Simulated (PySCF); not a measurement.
# [Pm(OCH3)2]+ at several levels of theory

Computed with PySCF 2.14.0 (density fitting, no spin-orbit coupling) at the geometry relaxed with PBE0:

```xyz
11
[Pm(OCH3)2]+ (singlet in the valence; each metal's 4f electrons, 4 of them, lie in its core potential, out of spins and levels)
Pm    0.0000    0.0000   -1.0280
O     1.6339    0.0000    0.1446
C     2.5933    0.0000    1.1708
H     3.6077    0.0000    0.7413
H     2.4796    0.8938    1.8044
H     2.4796   -0.8938    1.8044
O    -1.6339    0.0000    0.1446
C    -2.5933    0.0000    1.1708
H    -3.6077    0.0000    0.7413
H    -2.4796   -0.8938    1.8044
H    -2.4796    0.8938    1.8044
```

```tsv
level	basis	state	HOMO (eV)	gap (eV)	charge on Pm1 (e)	population of f-type functions on Pm1 (polarisation alone where 4f lies in the core)	dipole about the centre of mass (D)	largest force component (eV/Å)
PBE0	Pm lcecp-1-SVP with ECP50, O def2-SVP, C def2-SVP, H def2-SVP	singlet	-11.92	5.49	1.43	0.10	3.35	0.01
BP86	the same	singlet	-10.58	3.60	1.27	0.09	2.80	0.53
PBE0	Pm lcecp-1-TZVP with ECP50, O def2-TZVP, C def2-TZVP, H def2-TZVP	singlet	-11.93	5.52	1.66	0.10	3.56	0.35
```

In the lcecp rows the 4f levels are missing from HOMO and gap, and the state counts the valence alone.

Charges are Mulliken's, which hang on the basis. The relaxation used the grid (50, 194), these runs (75, 302) or, all-electron (x2c bases, spin-free X2C Hamiltonian), (99, 590).

Q: What does PBE with Pm lcecp-1-SVP with ECP50, O def2-SVP, C def2-SVP, H def2-SVP give here?

A: state singlet, HOMO (eV) -10.49, gap (eV) 3.36, charge on Pm1 (e) 1.26, population of f-type functions on Pm1 (polarisation alone where 4f lies in the core) 0.09, dipole about the centre of mass (D) 2.78, largest force component (eV/Å) 0.49. Time: 13 s on 2 threads of Intel(R) Xeon(R) Platinum 8375C CPU @ 2.90GHz (Ice Lake), with other jobs on the host, from an already converged density.

In the first row's basis the gap widens with exact exchange: 3.4 to 3.6 eV for PBE, BP86 (none); 5.5 eV for PBE0 (a fixed share).

A frequency check found unstable modes (2, the lowest at -32 cm⁻¹), so the relaxed geometry is a saddle point, or these are noise. An lcecp potential fixes the number of 4f electrons, so in runs with it no electron can move into or out of that shell.
